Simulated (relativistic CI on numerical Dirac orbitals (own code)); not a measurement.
## Calculated levels, Fl XLVI

Computed by Dirac-Coulomb-Breit CI, orbitals from a KLI potential per configuration, model QED, unscaled Slater integrals (own radial code, finite nucleus).

CI space (outside the closed core [Kr] 4d10 4f14): 5s2.5p6.5d, 5s2.5p6.5f, 5s2.5p5.5d2, 5s2.5p6.5g, 5s2.5p5.5d.5f, 5s2.5p6.6s, 5s.5p6.5d2, 5s2.5p5.5d.5g, 5s2.5p6.6p, 5s.5p6.5d.5f, 5s2.5p6.6d, 5s2.5p5.5d.6s, 5p6.5d3, 5p5.5d4, 5p5.5d3.5f. Double excitations out of closed p, d and f shells are left out; levels of such configurations are missing from the list, as are those of other unlisted configurations, and high levels can miss mixing partners. These lack a partner that the ground configuration has and come out too high: 5s2.5p5.5d.5g, 5s2.5p5.5d.6s.

The lowest level is 5s2.5p6.5d 2D_3/2, with 100 % of that term; Hund's rules for 5s2.5p6.5d give 2D with J = 3/2, in agreement.

```csv
No.,Configuration,Term,J,E (eV),%,Landé g,jj configuration (%)
1,5s2.5p6.5d,2D,3/2,0.000,100,0.794,5d3/2 (100)
2,5s2.5p6.5d,2D,5/2,46.729,100,1.196,5d5/2 (100)
3,5s2.5p5.5d2,4D°,3/2,170.365,36,0.957,5p3/2^3 5d3/2^2 (99)
4,5s2.5p5.5d2,4D°,1/2,172.151,79,0.168,5p3/2^3 5d3/2^2 (96)
5,5s2.5p5.5d2,4F°,5/2,173.962,33,1.010,5p3/2^3 5d3/2^2 (98)
6,5s2.5p5.5d2,2G°,7/2,175.061,35,1.023,5p3/2^3 5d3/2^2 (100)
7,5s2.5p5.5d2,2P°,3/2,182.605,34,1.324,5p3/2^3 5d3/2^2 (98)
8,5s2.5p5.5d2,4D°,5/2,214.317,47,1.288,5p3/2^3 5d3/2 5d5/2 (99)
9,5s2.5p5.5d2,4G°,9/2,217.259,69,1.172,5p3/2^3 5d3/2 5d5/2 (100)
10,5s2.5p5.5d2,4F°,7/2,218.076,41,1.252,5p3/2^3 5d3/2 5d5/2 (98)
11,5s2.5p5.5d2,4D°,3/2,220.025,46,1.100,5p3/2^3 5d3/2 5d5/2 (98)
12,5s2.5p5.5d2,4P°,5/2,220.276,36,1.198,5p3/2^3 5d3/2 5d5/2 (99)
13,5s2.5p5.5d2,2H°,11/2,221.314,73,1.134,5p3/2^3 5d3/2 5d5/2 (99)
14,5s2.5p5.5d2,2G°,7/2,221.978,45,1.069,5p3/2^3 5d3/2 5d5/2 (100)
15,5s2.5p5.5d2,2S°,1/2,223.780,35,1.625,5p3/2^3 5d3/2 5d5/2 (100)
16,5s2.5p5.5d2,2F°,7/2,226.195,32,1.134,5p3/2^3 5d3/2 5d5/2 (99)
17,5s2.5p5.5d2,4D°,5/2,226.563,46,1.242,5p3/2^3 5d3/2 5d5/2 (99)
18,5s2.5p5.5d2,4S°,3/2,227.754,37,1.459,5p3/2^3 5d3/2 5d5/2 (99)
19,5s2.5p5.5d2,2G°,9/2,228.620,65,1.097,5p3/2^3 5d3/2 5d5/2 (100)
20,5s2.5p5.5d2,2F°,5/2,236.439,68,0.876,5p3/2^3 5d3/2 5d5/2 (79)
21,5s2.5p5.5d2,2D°,3/2,241.627,46,0.867,5p3/2^3 5d3/2 5d5/2 (98)
22,5s2.5p5.5d2,2P°,1/2,246.655,76,0.643,5p3/2^3 5d3/2 5d5/2 (95)
23,5s2.5p5.5d2,4G°,11/2,263.707,73,1.220,5p3/2^3 5d5/2^2 (99)
24,5s2.5p5.5d2,2F°,7/2,265.658,41,1.214,5p3/2^3 5d5/2^2 (80)
25,5s2.5p5.5d2,2D°,5/2,266.225,53,1.211,5p3/2^3 5d5/2^2 (100)
26,5s2.5p5.5d2,4F°,9/2,268.138,50,1.204,5p3/2^3 5d5/2^2 (99)
27,5s2.5p5.5d2,2P°,1/2,271.746,59,1.112,5p3/2^3 5d5/2^2 (99)
28,5s2.5p5.5d2,2F°,7/2,275.572,39,1.197,5p3/2^3 5d5/2^2 (80)
29,5s2.5p6.5f,2F°,5/2,278.407,76,0.888,5f5/2 (76)
30,5s2.5p5.5d2,2P°,3/2,280.452,56,1.285,5p3/2^3 5d5/2^2 (100)
31,5s2.5p5.5d2,2P°,3/2,291.090,56,1.286,5p3/2^3 5d5/2^2 (97)
32,5s2.5p6.5f,2F°,7/2,293.726,59,1.134,5f7/2 (59)
33,5s2.5p5.5d2,2D°,5/2,294.164,53,1.145,5p3/2^3 5d5/2^2 (92)
34,5s2.5p6.6s,2S,1/2,367.438,100,1.997,6s (100)
35,5s2.5p6.6p,2P°,1/2,426.439,99,0.661,6p1/2 (99)
36,5s2.5p5.5d.5f,4G,5/2,429.505,86,0.614,5p3/2^3 5d3/2 5f5/2 (99)
37,5s2.5p5.5d.5f,4G,7/2,436.551,43,0.884,5p3/2^3 5d3/2 5f5/2 (93)
38,5s2.5p5.5d.5f,2I,11/2,436.875,46,0.970,5p3/2^3 5d3/2 5f5/2 (100)
39,5s2.5p5.5d.5f,4H,9/2,439.724,33,0.921,5p3/2^3 5d3/2 5f5/2 (100)
40,5s2.5p5.5d.5f,4F,3/2,439.775,32,0.883,5p3/2^3 5d3/2 5f5/2 (98)
41,5s2.5p5.5d.5f,4D,1/2,440.116,66,0.277,5p3/2^3 5d3/2 5f5/2 (97)
42,5s2.5p5.5d.5f,2D,5/2,440.904,30,1.034,5p3/2^3 5d3/2 5f5/2 (95)
43,5s2.5p5.5d.5f,2F,7/2,443.195,32,1.036,5p3/2^3 5d3/2 5f5/2 (99)
44,5s2.5p5.5d.5f,4F,3/2,446.009,71,0.578,5p3/2^3 5d3/2 5f5/2 (89)
45,5s2.5p5.5d.5f,4F,5/2,447.210,38,0.946,5p3/2^3 5d3/2 5f5/2 (89)
46,5s2.5p5.5d.5f,4P,1/2,450.578,50,1.935,5p3/2^3 5d3/2 5f5/2 (88)
47,5s2.5p5.5d.5f,4G,7/2,451.025,27,1.125,5p3/2^3 5d3/2 5f7/2 (65)
48,5s2.5p5.5d.5f,2H,9/2,451.243,33,1.019,5p3/2^3 5d3/2 5f5/2 (85)
49,5s2.5p5.5d.5f,2G,7/2,452.507,38,0.985,5p3/2^3 5d3/2 5f5/2 (63)
50,5s2.5p5.5d.5f,2H,11/2,454.208,39,1.143,5p3/2^3 5d3/2 5f7/2 (97)
51,5s2.5p5.5d.5f,4F,9/2,454.888,34,1.168,5p3/2^3 5d3/2 5f7/2 (82)
52,5s2.5p5.5d.5f,2D,5/2,455.188,32,1.141,5p3/2^3 5d3/2 5f5/2 (92)
53,5s2.5p5.5d.5f,2P,3/2,455.207,27,1.256,5p3/2^3 5d3/2 5f5/2 (88)
54,5s2.5p5.5d.5f,4I,13/2,455.501,55,1.106,5p3/2^3 5d3/2 5f7/2 (90)
55,5s2.5p5.5d.5f,4D,7/2,457.095,35,1.201,5p3/2^3 5d3/2 5f7/2 (94)
56,5s2.5p5.5d.5f,2F,5/2,457.660,41,1.073,5p3/2^3 5d3/2 5f7/2 (82)
57,5s2.5p5.5d.5f,2H,9/2,457.983,38,1.037,5p3/2^3 5d3/2 5f7/2 (93)
58,5s2.5p5.5d.5f,4G,9/2,460.505,33,1.136,5p3/2^3 5d3/2 5f7/2 (94)
59,5s2.5p5.5d.5f,2P,3/2,461.993,29,1.310,5p3/2^3 5d3/2 5f7/2 (96)
60,5s2.5p5.5d.5f,4H,11/2,462.114,41,1.072,5p3/2^3 5d3/2 5f7/2 (90)
61,5s2.5p5.5d.5f,4D,7/2,462.811,29,1.164,5p3/2^3 5d3/2 5f7/2 (96)
62,5s2.5p5.5d.5f,2F,5/2,463.944,57,0.929,5p3/2^3 5d3/2 5f7/2 (91)
63,5s2.5p5.5d.5f,2G,7/2,464.741,47,0.958,5p3/2^3 5d3/2 5f7/2 (88)
64,5s2.5p5.5d.5f,4P,5/2,465.167,32,1.285,5p3/2^3 5d3/2 5f7/2 (97)
65,5s2.5p5.5d2,4G°,5/2,466.340,48,0.757,5p1/2 5p3/2^4 5d3/2^2 (99)
66,5s2.5p5.5d.5f,2D,3/2,467.721,52,0.922,5p3/2^3 5d3/2 5f7/2 (81)
67,5s2.5p5.5d.5f,2P,1/2,469.200,53,1.002,5p3/2^3 5d3/2 5f7/2 (87)
68,5s2.5p5.5d2,2P°,1/2,482.033,52,0.651,5p1/2 5p3/2^4 5d3/2^2 (99)
69,5s2.5p5.5d2,2D°,3/2,485.313,52,0.801,5p1/2 5p3/2^4 5d3/2^2 (99)
70,5s2.5p5.5d.5f,4F,5/2,486.712,30,1.192,5p3/2^3 5d5/2 5f5/2 (96)
```

Energies count from the lowest computed level; ° marks odd parity. Filled j subshells are mostly left out of the jj labels.

The mean weight of the leading LS term, summed over parents, in these 70 levels is 50 %, and that of the leading jj configuration (from the same eigenvectors) 93 %, so jj coupling describes them better and the LS labels are nominal.

At this charge energies of transitions that change n are usually good to better than 1 %, and those within a shell (Δn = 0) to a few per cent.

LS names give the leading component of a level, which can be under half, so a name can repeat, a term be missing and a line seem to break the LS rules.

Cost: the run behind this took 2.4 s of wall time on one thread of AMD EPYC 7R43 (Zen 3). The host was shared, so the time is rough.
